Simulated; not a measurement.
Species: the mendelevium ion Md57+. Configuration: [Kr] 4d8 (the NIST ground configuration). All-electron calculation, Dirac Kohn-Sham, relativistic LDA (MacDonald-Vosko exchange, VWN5 correlation), spin-unpolarised, spherical densities, finite nucleus; open shells fill j = l - 1/2 first; Fermi nuclear charge, rms radius 5.89 fm (estimated from 0.836 A^(1/3) + 0.57 fm). Program: a radial shooting solver on a logarithmic mesh with Libxc functionals.

Normalised radial functions P(r) = r R(r) (large component), r in bohr:

r           4s1/2    5p1/2
0.001745   0.5590   0.1032
0.002254   0.6183   0.1297
0.002888   0.6656   0.1625
0.003731   0.6937   0.2059
0.004781   0.6875   0.2590
0.006176   0.6292   0.3271
0.007914   0.5041   0.4058
0.01022    0.2884   0.4965
0.0131    -0.0080   0.5833
0.01679   -0.3686   0.6488
0.02169   -0.7421   0.6585
0.02779   -0.9900   0.5660
0.0359    -0.9700   0.3198
0.046     -0.5595  -0.0713
0.05942    0.2419  -0.5474
0.07614    1.0880  -0.8716
0.09836    1.4665  -0.7737
0.126      0.8820  -0.1210
0.1628    -0.5822   0.8168
0.2086    -1.9575   1.2138
0.2695    -2.3291   0.4522
0.3454    -1.6237  -0.9954
0.4426    -0.6903  -1.8494
0.5717    -0.1580  -1.4415
0.7326    -0.0188  -0.5849
0.9464    -0.0008  -0.1099
1.213     0.0000  -0.0092

4s1/2: eigenvalue -4657.9 eV, 3 radial nodes at r = 0.0130, 0.0555, 0.149 bohr, <r> = 0.259 bohr, 90 % of the charge inside 0.368 bohr. 5p1/2 (empty): eigenvalue -2540.9 eV, 3 radial nodes at r = 0.0442, 0.130, 0.292 bohr, <r> = 0.447 bohr, 90 % of the charge inside 0.626 bohr.

Timing: the run behind this needed 0.09 s of wall time on one thread (processor not recorded).
